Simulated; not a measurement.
Values are calculated unless marked as measured or tabulated.
Isoelectronic series with 21 electrons, each ion in its NIST ground configuration. Code: a radial shooting solver on a logarithmic mesh with Libxc functionals. Model: Dirac Kohn-Sham, PBEsol, spin-unpolarised, spherical densities, finite nucleus; open shells are shared between the two j in proportion to 2j + 1; Fermi nuclear charge, rms radius of each element as measured or else 0.836 A^(1/3) + 0.57 fm. Total energies (hartree) and orbital eigenvalues (hartree):

| ion | configuration | E (hartree) | 3d5/2 | 3d3/2 |
|---|---|---|---|---|
| Sc | [Ar] 3d1 4s2 | -763.15032 | -0.11890 | -0.12001 |
| Fe5+ | [Ar] 3d3 | -1264.43126 | -3.14939 | -3.15756 |
| Ga10+ | [Ar] 3d3 | -1902.31704 | -9.55177 | -9.58042 |
| Kr15+ | [Ar] 3d3 | -2678.32251 | -18.82457 | -18.89623 |
| Nb20+ | [Ar] 3d3 | -3595.23074 | -30.91111 | -31.06034 |
| Pd25+ | [Ar] 3d3 | -4656.55491 | -45.79239 | -46.06845 |
| Sb30+ | [Ar] 3d3 | -5866.57288 | -63.46152 | -63.93100 |
| Ba35+ | [Ar] 3d3 | -7230.4078 | -83.91708 | -84.66681 |
| Pm40+ | [Ar] 3d3 | -8754.1788 | -107.1608 | -108.3007 |
| Dy45+ | [Ar] 3d3 | -10445.1188 | -133.1965 | -134.8628 |
| Lu50+ | [Ar] 3d3 | -12311.9725 | -162.0296 | -164.3879 |
| Os55+ | [Ar] 3d3 | -14365.2207 | -193.6666 | -196.9153 |
| Tl60+ | [Ar] 3d3 | -16617.3910 | -228.1150 | -232.4890 |
| Rn65+ | [Ar] 3d3 | -19083.4361 | -265.3833 | -271.1579 |
| Pa70+ | [Ar] 3d3 | -21782.9500 | -305.4800 | -312.9746 |
| Cm75+ | [Ar] 3d3 | -24738.4478 | -348.4148 | -357.9972 |
| Md80+ | [Ar] 3d3 | -27979.9545 | -394.1966 | -406.2878 |
| Sg85+ | [Ar] 3d3 | -31545.1011 | -442.8347 | -457.9129 |

Run times: 18 timed runs behind this took 0.11 to 0.12 s of wall time each (median 0.11 s), on one thread (processor not recorded).
